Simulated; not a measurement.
Ionisation ladder of indium, from In26+ to In29+. Each ion is in the ground configuration listed by NIST, and IE = E(next ion) - E(this ion). All-electron calculation, scalar-relativistic Kohn-Sham, LDA (Slater exchange, Perdew-Wang correlation), spin-polarised, spherical densities, finite nucleus; open shells are filled with parallel spins first (spin-orbit coupling, left out, can overturn this in heavy ions); Fermi nuclear charge, rms radius 4.6156 fm. Program: a radial shooting solver on a logarithmic mesh with Libxc functionals.

species  configuration  E (hartree)  IE, Delta-SCF (eV)  IE, NIST (eV)    kind  error (eV)
In26+         [Ar] 3d5  -5467.59211              1420.9           1413  theory        +7.9
In27+         [Ar] 3d4  -5415.37380              1497.4           1496  theory        +1.4
In28+         [Ar] 3d3  -5360.34467              1575.1           1575  theory        +0.1
In29+         [Ar] 3d2  -5302.45933              1654.0           1659  theory        -5.0

Reference values: NIST Atomic Spectra Database (exp. = measured, semi-emp. = semi-empirical, theory = theoretical value adopted there). The ionisation energy per charge of the ion left behind rises most, in proportion, at In27+ ([Ar] 3d4), from 52.627 to 53.479 eV. Open shells are spherical and high-spin; term and fine-structure splittings are not resolved. Spin-orbit splitting is averaged out at the scalar-relativistic level.

Timing: 5 timed runs behind this took 0.11 to 3.5 s of wall time each (median 0.12 s), on one thread (processor not recorded).
